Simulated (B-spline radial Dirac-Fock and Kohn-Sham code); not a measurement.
X-ray lines that fill the L1 vacancy in Ac

System: atomic actinium, configuration [Rn] 6d2 7s1 (not the ground configuration).

These are calculated numbers from an atomic code on a B-spline grid; the model is one-electron (LDA, Dirac) transition rates at Dirac-Fock energies.

```csv
line,multipole,energy (eV),rate (s⁻¹),share (%)
L1-L2,E1,770.2,4.16e+11,0.0132
L1-L3,E1,3982.0,1.45e+14,4.61
Lβ4 (L1-M2),E1,15189.6,1.08e+15,34.4
Lβ3 (L1-M3),E1,15929.7,1.02e+15,32.5
L1-M4,E2,16480.6,4.68e+13,1.49
L1-M5,E2,16631.1,6.98e+13,2.22
Lγ2 (L1-N2),E1,18731.1,2.88e+14,9.15
Lγ3 (L1-N3),E1,18922.3,3.06e+14,9.72
L1-N4,E2,19171.4,7.55e+12,0.240
L1-N5,E2,19206.9,1.21e+13,0.384
L1-O2,E1,19634.0,6.74e+13,2.14
Lγ4 (L1-O3),E1,19676.4,7.24e+13,2.30
L1-O4,E2,19767.8,1.29e+12,0.0408
L1-O5,E2,19774.0,2.08e+12,0.0660
L1-P2,E1,19830.0,1.18e+13,0.376
L1-P3,E1,19836.9,1.21e+13,0.383
```

The listed lines hold 100.0 % of the radiative rate. The radiative width is 2.07 eV in the length form and 2.09 eV in the velocity form; the two differ because the transition energies are not eigenvalue differences of the potential that gave the orbitals.
